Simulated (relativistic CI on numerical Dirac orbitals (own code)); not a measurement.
## Ds+: q coefficients and field-shift factors

Calculated at this level of theory: Dirac-Coulomb-Breit CI, KLI orbitals optimised for each configuration, valence Slater integrals scaled by 0.85, P86 correlation energy added to each configuration, derivatives by finite differences, QED left out (own radial code, finite nucleus).

CI space (outside the closed core [Rn] 5f14): 6d7.7s2, 6d8.7s, 6d9, 6d7.7s.7p, 6d8.7p, 6d6.7s2.7p, 6d8.7d. Double excitations out of closed p, d and f shells are left out; levels of such configurations are missing from the list, as are those of other unlisted configurations, and high levels can miss mixing partners.

With x = (α/α₀)² − 1 an excitation energy changes as ω = ω₀ + qx; K = 2q/ω₀ is the relative enhancement. Terms are leading LS components, so labels can repeat. The field-shift factor is F = δν/δ⟨r²⟩ for the transition from the lowest level.

Lowest level 6d7.7s2 4F_9/2.

```csv
Level,ω₀ (cm⁻¹),q (cm⁻¹),F (GHz/fm²)
6d7.7s2 2P_3/2,3318.2,17000,-111
6d7.7s2 2D_5/2,7142.7,32260,-200
6d8.7s 4F_9/2,10438.2,122100,-786
6d7.7s2 4F_7/2,14782.5,18910,-21.1
6d8.7s 4F_7/2,17932.7,115700,-720
6d7.7s2 4P_3/2,18857.4,37430,-151
6d8.7s 4P_5/2,19443.0,93640,-591
6d7.7s2 2P_1/2,19853.8,24430,-58.4
6d7.7s2 2G_9/2,20839.2,12490,16.8
6d7.7s2 4P_5/2,22544.0,14720,17.5
6d7.7s2 4F_3/2,24192.3,88080,-512
6d7.7s2 2G_7/2,26163.1,34940,-117
6d7.7s2 2H_11/2,27136.9,6836,55.4
```

Correlation outside the listed configurations is missing or only estimated: errors of thousands of cm⁻¹ between configurations and terms are usual at this charge. Rates and lifetimes follow the computed energies and can be off by large factors. The fine structure of a lone outer electron comes out too small, for d and f at times inverted, and misplaced configurations move strength between like terms.

Q: Which transition from the lowest level has the largest |K|?

A: 6d8.7s 4F_9/2 at 10438.2 cm⁻¹, K = 23.4.
